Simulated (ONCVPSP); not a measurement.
# Transferability test, ONCV potential for Bk

```
Element                 : Bk
Generator               : ONCVPSP 4.0.1
Type                    : optimised norm-conserving Vanderbilt (ONCV)
Functional              : PBE
Relativity              : scalar-relativistic
Frozen core             : [Xe] 4f14 5d10
Valence charge          : 19
Reference configuration : 5f9 6s2 6p6 7s0.5 (charge +1.5)
Partial waves           : 6s+7s: rc 2.25 bohr, ncon 3, nbas 8, qcut 5.2 1/bohr, 2 projectors; 6p: rc 2.10 bohr, ncon 3, nbas 7, qcut 6.1 1/bohr, 2 projectors, debl 3.9 Ha; d scattering state at 0.25 Ha: rc 2.25 bohr, ncon 4, nbas 9, qcut 4.1 1/bohr, 3 projectors, debl 1.3 Ha; 5f: rc 1.25 bohr, ncon 4, nbas 9, qcut 16.2 1/bohr, local
Local potential         : the f channel
Core correction         : Teter function, fcfact 4.5, rcfact 1
```

In the d channel the program set the typed energies aside and used 0.050, 1.350, 2.650 Ha.

Energies are relative to the spin-unpolarised reference configuration 5f9 6s2 6p6 7s0.5; without spin polarisation the order of configurations can differ from experiment.

```csv
valence configuration,charge,ΔE all-electron (eV),error AE − PS (meV)
5f9 6s2 6p6 7s2,0,-11.867,+9.9
5f9 6s2 6p6 7s1,+1,-5.341,+4.0
5f9 6s2 6p6 7s0,+2,6.837,-4.5
5f8 6s2 6p6 6d1 7s2,0,-7.650,+53
```

Note: ghosts flagged at negative energy: s at -338.9 eV, p at -117.1 eV; GHOST(+) flagged for d at 85.9 eV. A true bound ghost makes a file unfit for plane-wave use.

The ONCVPSP run behind this took 8.6 s of wall time on one thread (processor not recorded).
